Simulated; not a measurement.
The numbers below are computed, except where a source is named.
Problem. Neutral meitnerium: order these configurations by energy. Level of theory: scalar-relativistic Kohn-Sham, BLYP, spin-polarised, spherical densities, finite nucleus; Fermi nuclear charge, rms radius of each element as measured or else 0.836 A^(1/3) + 0.57 fm (a radial shooting solver on a logarithmic mesh with Libxc functionals). Open shells are filled with parallel spins first. [Rn] 5f14 6d6 7s2 7p1; [Rn] 5f14 6d7 7s1 7p1; [Rn] 5f14 6d7 7s2; [Rn] 5f14 6d8 7s1.

Solution. From the lowest, in eV above it: [Rn] 5f14 6d7 7s2 0.000; [Rn] 5f14 6d8 7s1 2.555; [Rn] 5f14 6d6 7s2 7p1 4.418; [Rn] 5f14 6d7 7s1 7p1 6.250.

Run times: 4 timed runs behind this needed 0.79 to 7.1 s of wall time each, on one thread (processor not recorded).
